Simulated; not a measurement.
Bk35+, 62 electrons, occupied as [Kr] 4d10 4f14 5s2.

All-electron calculation, Dirac Kohn-Sham, exchange-only PBE, spin-unpolarised, spherical densities, finite nucleus; Fermi nuclear charge, rms radius 5.82 fm (estimated from 0.836 A^(1/3) + 0.57 fm). Program: a radial shooting solver on a logarithmic mesh with Libxc functionals.

Energy parts (hartree):
| part | energy |
|---|---|
| total | -31609.2209 |
| kinetic | 39983.4316 |
| electron-nucleus | -80101.3858 |
| Hartree | 8988.9522 |
| exchange | -480.2189 |

Orbitals (lengths in bohr, moments of r in powers of bohr; r(max) is where P^2 peaks):
orbital  occ.  eigenvalue (hartree)    r(max)
1s1/2       2             -4881.890  0.007361
2s1/2       2             -963.9121   0.04471
2p1/2       2             -933.9668   0.03137
2p3/2       4             -750.1814   0.04097
3s1/2       2             -276.9948    0.1264
3p1/2       2             -263.0819    0.1165
3p3/2       4             -219.9821    0.1354
3d3/2       4             -197.9632    0.1036
3d5/2       6             -189.4677    0.1085
4s1/2       2             -100.8668    0.2794
4p1/2       2             -94.42053    0.2745
4p3/2       4             -82.59215    0.3097
4d3/2       4             -72.34574    0.2959
4d5/2       6             -70.16952    0.3056
4f5/2       6             -56.73499    0.2545
4f7/2       8             -56.12213    0.2586
5s1/2       2             -49.29032    0.5488

The highest occupied level is 5s1/2 at -1341.3 eV. The density falls to 0.001 e/bohr^3 at r = 1.20 bohr.

The calculation behind this needed 0.12 s (wall time) on one thread (processor not recorded).
